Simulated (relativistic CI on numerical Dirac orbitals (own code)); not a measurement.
## Forbidden lines of Lv⁷²⁺

Method of calculation: Dirac-Coulomb-Breit CI, separate exchange-only KLI orbitals for each configuration, a model potential for QED, unscaled Slater integrals (own radial code, finite nucleus).

Configuration list (outside the closed core [Ar] 3d10): 4s2.4p6.4d8, 4s2.4p6.4d7.4f, 4s2.4p5.4d9, 4s2.4p5.4d8.4f, 4s.4p6.4d9, 4s.4p6.4d8.4f, 4s2.4p6.4d7.5s, 4s2.4p6.4d6.4f.5s, 4s2.4p6.4d7.5p, 4s2.4p5.4d8.5s, 4s2.4p6.4d6.5s.5p, 4s2.4p6.4d7.5f, 4p6.4d9.4f, 4s2.4p6.4d7.6p, 4s.4p6.4d8.5p, 4p6.4d9.5p, 4p6.4d10, 4p5.4d10.4f, 4p6.4d9.5s, 4p5.4d10.5s, 4p5.4d9.4f.5s. Double excitations out of closed p, d and f shells are left out; levels of such configurations are missing from the list, as are those of other unlisted configurations, and high levels can miss mixing partners.

```csv
λ vac (Å),Lower,Upper,Type,A (s⁻¹),log gf
63.001,4s2.4p6.4d7.4f 3H°_6 [14],4s2.4p6.4d7.4f 3K°_7 [74],M1,5.01e+06,-4.35
63.106,4s2.4p6.4d7.4f 3I°_7 [15],4s2.4p6.4d7.4f 3K°_7 [74],M1,3.18e+06,-4.55
63.968,4s2.4p6.4d8 3P_1 [7],4s2.4p6.4d8 3P_0 [9],M1,1.14e+08,-4.16
64.455,4s2.4p6.4d7.4f 3H°_5 [11],4s2.4p6.4d7.4f 1I°_6 [69],M1,4.00e+06,-4.49
64.942,4s2.4p6.4d8 3F_4 [1],4s2.4p6.4d8 1G_4 [6],M1,1.75e+07,-4.00
65.255,4s2.4p6.4d7.4f 3I°_7 [28],4s2.4p6.4d7.4f 3K°_8 [111],M1,4.54e+06,-4.31
65.258,4s2.4p6.4d7.4f 3I°_7 [28],4s2.4p6.4d7.4f 3H°_6 [110],M1,9.94e+06,-4.08
65.753,4s2.4p6.4d7.4f 3I°_7 [15],4s2.4p6.4d7.4f 1I°_6 [69],M1,5.77e+06,-4.31
65.888,4s2.4p6.4d7.4f 3H°_6 [26],4s2.4p6.4d7.4f 3I°_7 [101],M1,4.10e+06,-4.40
65.955,4s2.4p6.4d7.4f 3H°_6 [26],4s2.4p6.4d7.4f 3H°_6 [100],M1,1.25e+07,-3.97
66.363,4s2.4p6.4d7.4f 5I°_8 [27],4s2.4p6.4d7.4f 3I°_7 [101],M1,1.28e+07,-3.90
66.705,4s2.4p6.4d8 3F_3 [4],4s2.4p6.4d8 3F_2 [8],M1,7.70e+07,-3.59
66.920,4s2.4p6.4d7.4f 3I°_7 [28],4s2.4p6.4d7.4f 3I°_6 [105],M1,3.46e+07,-3.52
67.176,4s2.4p6.4d7.4f 5I°_8 [27],4s2.4p6.4d7.4f 3L°_9 [99],M1,3.31e+06,-4.37
67.177,4s2.4p6.4d7.4f 3H°_5 [22],4s2.4p6.4d7.4f 3I°_6 [79],M1,4.75e+06,-4.38
67.355,4s2.4p6.4d7.4f 3G°_5 [31],4s2.4p6.4d7.4f 3H°_6 [110],M1,7.00e+06,-4.21
67.356,4s2.4p6.4d8 1D_2 [2],4s2.4p6.4d8 3P_1 [7],M1,3.16e+07,-4.19
67.400,4s2.4p6.4d7.4f 3H°_6 [33],4s2.4p6.4d7.4f 3H°_6 [122],M1,9.75e+06,-4.06
67.612,4s2.4p6.4d7.4f 3I°_7 [28],4s2.4p6.4d7.4f 3I°_7 [101],M1,2.13e+07,-3.66
68.082,4s2.4p6.4d7.4f 5I°_8 [27],4s2.4p6.4d7.4f 5I°_8 [93],M1,3.58e+07,-3.37
68.220,4s2.4p6.4d7.4f 3H°_6 [26],4s2.4p6.4d7.4f 5I°_7 [92],M1,3.05e+06,-4.50
68.233,4s2.4p6.4d7.4f 3H°_5 [11],4s2.4p6.4d7.4f 5I°_6 [53],M1,3.72e+06,-4.47
68.245,4s2.4p6.4d7.4f 3I°_7 [15],4s2.4p6.4d7.4f 3L°_8 [61],M1,3.11e+06,-4.43
68.290,4s2.4p6.4d7.4f 3H°_6 [14],4s2.4p6.4d7.4f 3K°_6 [60],M1,2.16e+07,-3.71
68.413,4s2.4p6.4d7.4f 3I°_7 [15],4s2.4p6.4d7.4f 3K°_6 [60],M1,1.09e+07,-4.00
68.670,4s2.4p6.4d8 1D_2 [2],4s2.4p6.4d8 3P_2 [5],M1,3.95e+07,-3.86
68.730,4s2.4p6.4d7.4f 5I°_8 [27],4s2.4p6.4d7.4f 5I°_7 [92],M1,5.00e+07,-3.28
68.865,4s2.4p6.4d7.4f 3I°_7 [15],4s2.4p6.4d7.4f 3L°_7 [58],M1,3.33e+07,-3.45
68.873,4s2.4p6.4d8 3F_4 [1],4s2.4p6.4d8 3F_3 [4],M1,6.40e+07,-3.50
69.127,4s2.4p6.4d7.4f 3G°_5 [31],4s2.4p6.4d7.4f 3I°_6 [105],M1,4.03e+06,-4.43
69.513,4s2.4p6.4d8 3P_2 [5],4s2.4p6.4d8 3F_2 [8],M1,2.33e+07,-4.07
69.561,4s2.4p6.4d7.4f 3H°_6 [14],4s2.4p6.4d7.4f 5I°_6 [53],M1,1.33e+07,-3.90
69.689,4s2.4p6.4d7.4f 3I°_7 [15],4s2.4p6.4d7.4f 5I°_6 [53],M1,4.93e+07,-3.33
69.942,4s2.4p6.4d7.4f 3G°_5 [31],4s2.4p6.4d7.4f 3H°_6 [100],M1,6.44e+06,-4.21
70.070,4s2.4p6.4d7.4f 3I°_7 [28],4s2.4p6.4d7.4f 5I°_7 [92],M1,1.40e+07,-3.81
70.754,4s2.4p6.4d7.4f 3H°_6 [26],4s2.4p6.4d7.4f 5G°_6 [87],M1,1.92e+07,-3.73
71.122,4s2.4p6.4d7.4f 3H°_6 [33],4s2.4p6.4d7.4f 3H°_6 [110],M1,7.10e+06,-4.16
71.650,4s2.4p6.4d8 1D_2 [2],4s2.4p6.4d8 3F_3 [4],M1,5.27e+06,-4.55
72.747,4s2.4p6.4d7.4f 3I°_7 [28],4s2.4p6.4d7.4f 5G°_6 [87],M1,1.89e+07,-3.71
73.101,4s2.4p6.4d7.4f 3H°_6 [33],4s2.4p6.4d7.4f 3I°_6 [105],M1,1.63e+07,-3.77
74.318,4s2.4p6.4d8 1S_0 [3],4s2.4p6.4d8 3P_1 [7],M1,1.86e+07,-4.33
75.879,4s2.4p6.4d7.4f 3H°_5 [22],4s2.4p6.4d7.4f 3K°_6 [60],M1,2.92e+06,-4.48
76.877,4s2.4p6.4d7.4f 3H°_6 [33],4s2.4p6.4d7.4f 5I°_7 [92],M1,6.04e+06,-4.10
77.451,4s2.4p6.4d7.4f 3H°_5 [22],4s2.4p6.4d7.4f 5I°_6 [53],M1,3.99e+06,-4.33
89.373,4s2.4p6.4d7.4f 3G°_5 [41],4s2.4p6.4d7.4f 5G°_6 [87],M1,1.58e+07,-3.61
```

Terms are leading LS components. Brackets give the number of a level in order of energy, since labels repeat. The list gives strong lines, with weight on those to low levels, among the lowest 400 of 2840 levels, so that lines to higher ones, which can be the strongest, are missing. Levels whose partners in the same complex of configurations lie outside the list can be far off, and so can their lines. Rates are taken at the computed energies, electric ones in the length gauge.

At this charge energies of transitions that change n are usually good to better than 1 %, and those within a shell (Δn = 0) to a few per cent.

Q: From the table, what is the radiative lifetime of 4s2.4p6.4d7.4f 5I°_7?

A: The listed rates from this level add up to about 7.31e+07 s⁻¹, 98 % of its decay; with all channels τ = 1.35e-08 s.

LS names give the leading component of a level, which can be under half, so a name can repeat, a term be missing and a line seem to break the LS rules.

Time and hardware: the run behind this took 2.6 s of wall time on one thread of Arm Neoverse V2. The host was shared, so the time is rough.
